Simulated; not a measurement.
Input for the program: R-B3LYP/def2-TZVPP on AlH6N (SMILES N.[AlH3]), atoms moved off the minimum.

Input:
```yaml
crystal:
  periodic: [false, false, false]
  atoms:
    - {symbol: Al, position_ang: [-0.69083585, -0.10999277, 0.50090755]}
    - {symbol: H, position_ang: [0.07929249, -0.82241658, 1.67779395]}
    - {symbol: H, position_ang: [-1.06622057, 1.43905036, 0.65731765]}
    - {symbol: H, position_ang: [-1.53100885, -1.01104567, -0.53460497]}
    - {symbol: N, position_ang: [1.02116834, 0.14582647, -0.82577246]}
    - {symbol: H, position_ang: [0.71870204, 0.58072825, -1.60504532]}
    - {symbol: H, position_ang: [1.33546379, -0.79722567, -0.99963108]}
    - {symbol: H, position_ang: [1.70277836, 0.73644044, -0.27364041]}
basis:
  gaussian:
    orbitals: def2-TZVPP
hamiltonian:
  xc: {name: B3LYP}
scf: {lower_state_search: off}
output: {forces: true}
```

The head of its log:

```
WARN dft: RAYON_NUM_THREADS=1 ignored (pool sized by the plan → 1); use --threads N
Functional definition: B3LYP
these checks for a lower state are left out or cut short: stability, starts, cluster_reference, orbital_swaps, neighbouring_geometries, increment
integrals: 0.05 GiB planned
802 factors; their error is unknown
mean field: 0.53 GiB planned
mean field evaluation 1: about -8180.8179 eV, gradient 5.6e1 eV
mean field evaluation 2: about -8175.4512 eV, gradient 7.3e1 eV
```

Problem. Give the final energy of this run.

Solution. -300.8555 hartree.
